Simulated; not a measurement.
Results of a calculation; reference values are marked as such.
Species: Rn. Configuration: [Rn]. Code: a radial shooting solver on a logarithmic mesh with Libxc functionals. Model: non-relativistic Kohn-Sham, exchange-only r2SCAN, spin-unpolarised, spherical densities, point nucleus; meta-GGA in the generalised Kohn-Sham scheme; relativity is left out, which matters for an element this heavy.

Unscreened Slater integrals over Kohn-Sham orbitals (cm^-1).

integral,value
"F0(6p,6p)",77858
"F2(6p,6p)",41985
"F0(6p,6s)",83957
"G1(6p,6s)",56238
"F0(6p,5d)",97354
"F2(6p,5d)",27889
"G1(6p,5d)",7803.8
"G3(6p,5d)",7334.3
"F0(6p,5p)",98827
"F2(6p,5p)",23621
"G0(6p,5p)",3786.0
"G2(6p,5p)",5176.5
"F0(6s,6s)",92095
"F0(6s,5d)",112240
"G2(6s,5d)",13068
"F0(6s,5p)",114460
"G1(6s,5p)",7218.4
"F0(5d,5d)",186270
"F2(5d,5d)",98719
"F4(5d,5d)",66796
"F0(5d,5p)",199580
"F2(5d,5p)",105160
"G1(5d,5p)",132590
"G3(5d,5p)",83390
"F0(5p,5p)",216640
"F2(5p,5p)",117590

Timing: the calculation behind this took 0.14 s (wall time) on one thread (processor not recorded).
